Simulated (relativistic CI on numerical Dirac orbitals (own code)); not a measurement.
# Line list: Electric-dipole lines, Mc⁸⁹⁺

These numbers are calculated, not measured: Dirac-Coulomb-Breit CI, orbitals from a KLI potential per configuration, QED by a radiative potential, unscaled Slater integrals (own radial code, finite nucleus).

Configuration list (outside the closed core [Ne]): 3s2 3p6 3d8, 3s2 3p5 3d9, 3s2 3p4 3d10, 3s 3p6 3d9, 3p6 3d10, 3s2 3p6 3d7 4s, 3s 3p5 3d10, 3s2 3p6 3d7 4p, 3s2 3p6 3d7 4d, 3s2 3p4 3d9 4s, 3s2 3p5 3d8 4s, 3s2 3p6 3d7 4f, 3s2 3p6 3d6 4s2, 3s2 3p4 3d9 4p, 3s2 3p6 3d6 4s 4p, 3s2 3p5 3d8 4p, 3s2 3p4 3d9 4d, 3s2 3p6 3d6 4s 4d, 3s2 3p6 3d7 5s, 3s2 3p6 3d6 4p2, 3s2 3p5 3d7 4s2, 3s2 3p5 3d8 4d, 3s 3p5 3d9 4s, 3s2 3p6 3d7 5p, 3s2 3p5 3d8 4f, 3s2 3p6 3d6 4p 4d, 3s2 3p5 3d7 4s 4p, 3s2 3p6 3d7 5d, 3s 3p6 3d8 4s, 3s 3p5 3d9 4p, 3s2 3p6 3d7 5f, 3s2 3p6 3d7 5g, 3s2 3p5 3d7 4p2, 3s2 3p4 3d8 4s2, 3s2 3p6 3d7 6s, 3s 3p6 3d8 4p. Levels of other configurations are missing.

| λ vac (Å) | Lower | Upper | A (s⁻¹) | gf | Branching (%) |
| --- | --- | --- | --- | --- | --- |
| 1.8980 | 3s2 3p6 3d8 3F_4 [1] | 3s2 3p6 3d7 4f 3G°_5 [337] | 1.90e+15 | 1.13e+01 | 100.0 |
| 1.9011 | 3s2 3p6 3d8 1D_2 [2] | 3s2 3p6 3d7 4f 3D°_3 [338] | 2.12e+15 | 8.03e+00 | 99.0 |
| 1.9023 | 3s2 3p6 3d8 3F_4 [1] | 3s2 3p6 3d7 4f 3F°_4 [333] | 8.96e+14 | 4.38e+00 | 99.9 |
| 1.9037 | 3s2 3p6 3d8 3F_4 [1] | 3s2 3p6 3d7 4f 3G°_5 [330] | 4.76e+14 | 2.84e+00 | 99.9 |
| 1.9061 | 3s2 3p6 3d8 1D_2 [2] | 3s2 3p6 3d7 4f 1D°_2 [336] | 8.79e+14 | 2.39e+00 | 99.9 |
| 1.9064 | 3s2 3p6 3d8 3F_4 [1] | 3s2 3p6 3d7 4f 3F°_4 [322] | 8.71e+14 | 4.27e+00 | 99.9 |
| 1.9073 | 3s2 3p6 3d8 1S_0 [3] | 3s2 3p6 3d7 4f 3D°_1 [343] | 1.77e+15 | 2.90e+00 | 91.7 |
| 1.9094 | 3s2 3p6 3d8 1D_2 [2] | 3s2 3p6 3d7 4f 3D°_2 [328] | 4.96e+14 | 1.36e+00 | 99.9 |
| 1.9106 | 3s2 3p6 3d8 1D_2 [2] | 3s2 3p6 3d7 4f 3P°_1 [325] | 1.22e+15 | 2.00e+00 | 97.8 |
| 1.9124 | 3s2 3p6 3d8 3F_4 [1] | 3s2 3p6 3d7 4f 3D°_3 [306] | 6.50e+14 | 2.50e+00 | 99.8 |
| 2.2504 | 3s2 3p6 3d8 3F_4 [1] | 3s2 3p5 3d8 4s 3D°_3 [101] | 2.18e+14 | 1.16e+00 | 95.8 |
| 2.2535 | 3s2 3p6 3d8 3F_4 [1] | 3s2 3p5 3d8 4s 3F°_4 [98] | 1.05e+14 | 7.20e-01 | 87.0 |
| 2.2593 | 3s2 3p6 3d8 1G_4 [6] | 3s2 3p5 3d8 4s 1G°_4 [186] | 2.33e+14 | 1.61e+00 | 87.4 |
| 2.2608 | 3s2 3p6 3d8 3F_2 [8] | 3s2 3p5 3d8 4s 3G°_3 [351] | 2.91e+14 | 1.56e+00 | 97.4 |
| 2.2682 | 3s2 3p5 3d9 3F°_4 [10] | 3s2 3p4 3d9 4s 3F_4 [359] | 2.93e+14 | 2.03e+00 | 67.3 |
| 2.2695 | 3s2 3p6 3d8 3F_4 [1] | 3s2 3p5 3d8 4s 3F°_4 [93] | 1.98e+14 | 1.38e+00 | 96.2 |
| 2.2732 | 3s2 3p6 3d8 1G_4 [6] | 3s2 3p5 3d8 4s 1H°_5 [175] | 2.38e+14 | 2.02e+00 | 98.5 |
| 2.2739 | 3s2 3p6 3d8 3F_4 [1] | 3s2 3p5 3d8 4s 5F°_5 [91] | 7.82e+13 | 6.67e-01 | 92.4 |
| 2.2751 | 3s2 3p6 3d8 3F_3 [4] | 3s2 3p5 3d8 4s 3G°_4 [166] | 1.72e+14 | 1.20e+00 | 96.9 |
| 2.2799 | 3s2 3p6 3d8 1D_2 [2] | 3s2 3p5 3d8 4s 3D°_3 [92] | 1.79e+14 | 9.75e-01 | 87.9 |
| 2.2822 | 3s2 3p6 3d8 3F_4 [1] | 3s2 3p5 3d8 4s 3G°_5 [87] | 2.09e+14 | 1.80e+00 | 99.4 |
| 2.4705 | 3s2 3p6 3d8 3F_4 [1] | 3s2 3p6 3d7 4p 3G°_5 [64] | 1.02e+14 | 1.03e+00 | 99.9 |
| 2.4774 | 3s2 3p6 3d8 3F_4 [1] | 3s2 3p6 3d7 4p 3F°_4 [58] | 8.28e+13 | 6.86e-01 | 99.9 |
| 3.1522 | 3s2 3p5 3d9 3F°_3 [15] | 3s2 3p4 3d10 1D_2 [147] | 2.93e+14 | 2.18e+00 | 77.8 |
| 3.1631 | 3s2 3p6 3d8 1G_4 [6] | 3s2 3p5 3d9 3F°_3 [31] | 2.00e+14 | 2.10e+00 | 66.1 |
| 3.3228 | 3s2 3p5 3d9 3F°_4 [10] | 3s 3p6 3d9 3D_3 [52] | 2.37e+14 | 2.74e+00 | 65.2 |
| 8.3726 | 3s2 3p6 3d7 4p 3F°_4 [26] | 3s2 3p6 3d7 4d 3D_3 [155] | 5.22e+13 | 3.84e+00 | 97.6 |
| 8.3899 | 3s2 3p6 3d7 4p 3F°_4 [26] | 3s2 3p6 3d7 4d 3F_4 [154] | 3.43e+13 | 3.25e+00 | 68.4 |
| 8.4076 | 3s2 3p6 3d7 4p 3G°_5 [27] | 3s2 3p6 3d7 4d 3G_5 [153] | 2.85e+13 | 3.33e+00 | 62.2 |
| 8.4104 | 3s2 3p6 3d7 4p 3F°_3 [33] | 3s2 3p6 3d7 4d 3G_4 [160] | 3.94e+13 | 3.76e+00 | 90.4 |
| 8.4212 | 3s2 3p6 3d7 4p 3G°_5 [27] | 3s2 3p6 3d7 4d 3H_6 [152] | 4.20e+13 | 5.81e+00 | 99.7 |
| 8.4261 | 3s2 3p6 3d7 4p 3I°_5 [57] | 3s2 3p6 3d7 4d 3K_6 [301] | 4.07e+13 | 5.63e+00 | 96.5 |
| 8.4463 | 3s2 3p6 3d7 4p 3I°_6 [61] | 3s2 3p6 3d7 4d 3K_7 [305] | 4.14e+13 | 6.64e+00 | 99.8 |
| 8.8010 | 3s2 3p6 3d7 4s 3F_4 [21] | 3s2 3p6 3d7 4p 3D°_3 [129] | 4.70e+13 | 3.82e+00 | 57.5 |
| 8.8024 | 3s2 3p6 3d7 4s 3H_6 [38] | 3s2 3p6 3d7 4p 3H°_6 [240] | 2.52e+13 | 3.80e+00 | 62.9 |
| 8.8080 | 3s2 3p6 3d7 4s 3F_4 [21] | 3s2 3p6 3d7 4p 3F°_4 [128] | 3.13e+13 | 3.28e+00 | 31.3 |
| 8.8173 | 3s2 3p6 3d7 4s 1H_5 [42] | 3s2 3p6 3d7 4p 1G°_4 [244] | 4.14e+13 | 4.35e+00 | 40.5 |
| 8.8192 | 3s2 3p6 3d7 4s 5F_5 [20] | 3s2 3p6 3d7 4p 3G°_5 [124] | 2.65e+13 | 3.40e+00 | 47.7 |
| 8.8297 | 3s2 3p6 3d7 4s 3P_2 [22] | 3s2 3p6 3d7 4p 3D°_3 [131] | 3.75e+13 | 3.07e+00 | 48.8 |
| 8.8373 | 3s2 3p6 3d7 4s 3D_3 [24] | 3s2 3p6 3d7 4p 3F°_4 [136] | 3.93e+13 | 4.14e+00 | 89.2 |
| 8.8446 | 3s2 3p6 3d7 4s 5F_4 [34] | 3s2 3p6 3d7 4p 5G°_5 [214] | 3.74e+13 | 4.82e+00 | 88.8 |
| 8.8461 | 3s2 3p6 3d7 4s 5F_5 [20] | 3s2 3p6 3d7 4p 5G°_6 [120] | 3.82e+13 | 5.83e+00 | 100.0 |
| 8.8527 | 3s2 3p6 3d7 4s 5F_5 [36] | 3s2 3p6 3d7 4p 5G°_6 [217] | 3.74e+13 | 5.71e+00 | 98.3 |
| 8.8713 | 3s2 3p6 3d7 4s 3H_6 [38] | 3s2 3p6 3d7 4p 3I°_7 [223] | 3.76e+13 | 6.66e+00 | 100.0 |
| 9.9057 | 3s2 3p6 3d8 3F_4 [1] | 3s2 3p5 3d9 3D°_3 [12] | 1.48e+13 | 1.53e+00 | 91.7 |

Terms are leading LS components. Brackets give the number of a level in order of energy, since labels repeat. The list gives strong lines, with weight on those to low levels, without lines whose two gauges differ by over a factor of 2.5, among the lowest 400 of 9240 levels, so that lines to higher ones, which can be the strongest, are missing. Levels whose partners in the same complex of configurations lie outside the list can be far off, and so can their lines. Rates are taken at the computed energies, electric ones in the length gauge.

At this charge energies of transitions that change n are usually good to better than 1 %, and those within a shell (Δn = 0) to a few per cent.

LS names give the leading component of a level, which can be under half, so a name can repeat, a term be missing and a line seem to break the LS rules.

Cost: the run behind this took 14 s (wall time) on one thread (processor not recorded).
